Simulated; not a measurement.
Reactions of C₂H₆MgOS, SMILES `C[O][Mg][S]C`.

Gas-phase electronic energies from the program, PBE0-D4/def2-TZVP geometries. CCSD(T)/CBS adds triple-zeta CCSD(T) − MP2 to the extrapolated MP2 energy (def2 sets, frozen cores). This one scheme is used for every species, atoms too. For atomizations the MP2-based limit and the directly extrapolated one differ by several kJ/mol either way, and by 10 to 25 for some Ge, Se and Sn compounds, so smaller differences from it don't rank the levels. DFT in def2-TZVPP. Open shells (•) are unrestricted, without spin–orbit coupling. Spin–orbit coupling would lower the free atoms: a little for C, O, S. For Br, Mg outer-core shells are correlated without core-valence functions, so the limit isn't a true one: a few kJ/mol of doubt a bond, and 10 to 20 or more in all where bonds break to atoms. Scalar relativity is left out up to krypton. Each species was taken in one conformer, which may not be the lowest.

| reaction | B2PLYP (kJ/mol) | PBE0-D4 (kJ/mol) | CCSD(T)/CBS(def2) (kJ/mol) |
| --- | --- | --- | --- |
| `C[O][Mg][S]C` + CH₃SH → `C[S][Mg][S]C` + CH₃OH | 8 | -4 | 5 |
| `C[O][Mg][S]C` + `[CH3][Al]([Cl])[O][SiH3]` → `C[O][Mg][O][SiH3]` + `C[S][Al]([CH3])[Cl]` | 14 | 11 | 7 |
| `C[O][Mg][S]C` + `C[S][AlH2]` → `C[S][Mg][S]C` + `C[O][AlH2]` | -22 | -20 | -18 |
| `C[O][Mg][S]C` + H₂ → `C[S][MgH]` + CH₃OH | 99 | 88 | 104 |
| `C[O][Mg][S]C` + `CS[SiH](N)Cl` → `C[S][Mg][NH2]` + `CO[SiH](Cl)SC` | 19 | 21 | 20 |
| `C[O][Mg][S]C` → 2 C• + 6 H• + Mg (atom) + O• + S• | 3806 | 3851 | 3870 |
| `C[O][Mg][S]C` + `Cl[SiH2]Br` → `C[S][Mg][Br]` + `CO[SiH2]Cl` | -106 | -105 | -102 |
| `C[O][Mg][S]C` → `[CH2]` (triplet) + `C[S][Mg][OH]` | 372 | 377 | 377 |
| `C[O][Mg][S]C` → `[CH2]` (triplet) + `C[O][Mg][SH]` | 394 | 401 | 403 |
| `C[O][Mg][S]C` + H₂O → `C[S][Mg][OH]` + CH₃OH | -1 | 0 | 2 |

Largest T1 diagnostic: 0.012, for `C[O][AlH2]`.

Wall times of runs on species here (2 to 13 atoms): PBE0-D4/def2-TZVPP single point (21 runs), 0.05 to 5.5 s each on 2 to 4 threads, plus one NVIDIA H100 GPU for one of the runs; PBE0-D4/def2-TZVP vibrational analysis (20 runs), 0.15 s to 3.7 min each on 2 to 4 threads. They ran on various AMD EPYC, Arm Neoverse and Intel Xeon processors (where recorded). Some hosts and some GPUs were shared, and the program was a development build.
